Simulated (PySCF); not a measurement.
## [Er(ox)]+ relaxed at several levels

Computed with PySCF 2.14.0, def2-SVP on the ligands, density fitting, scalar-relativistic core potentials, no spin-orbit coupling, vacuum. Each row is relaxed at its own level from the same template. Distances are means of the shortest metal–ligand contacts, charges and spins Mulliken's. lcecp potentials hold a fixed number of 4f electrons in the core, out of states, spins and gaps. Ligands: ox oxalate.

```
level      basis on the metal  point group  M–ox (Å)  charge on M (e)  strongest infrared band, degenerate modes summed (cm⁻¹)  unstable modes (below −25 cm⁻¹)
 TPSS  lcecp-1-SVP with ECP57          C2v     1.988             1.44                                                        –                        not given
```

Question: What does the calculation give for PBE0, lcecp-1-SVP with ECP57?

Answer: point group: C2v, M–ox (Å): 1.970, charge on M (e): 1.51, strongest infrared band, degenerate modes summed (cm⁻¹): 1987, unstable modes (below −25 cm⁻¹): 0.
```xyz
7

Er    0.0000    0.0000   -0.7106
O     1.2474    0.0000    0.8139
O    -1.2474    0.0000    0.8139
C     0.7850    0.0000    2.1102
C    -0.7850    0.0000    2.1102
O     1.4531    0.0000    3.0773
O    -1.4531    0.0000    3.0773
```

One start shape was tried for each, so a minimum needn't be the lowest isomer.

Run times: 5 timed runs behind this (inputs of 7 atoms) took 21 to 94 s of wall time each (median 44 s), on 2 threads of Arm Neoverse V1 or Intel Xeon 6975P-C (Granite Rapids). The hosts were shared with other jobs.
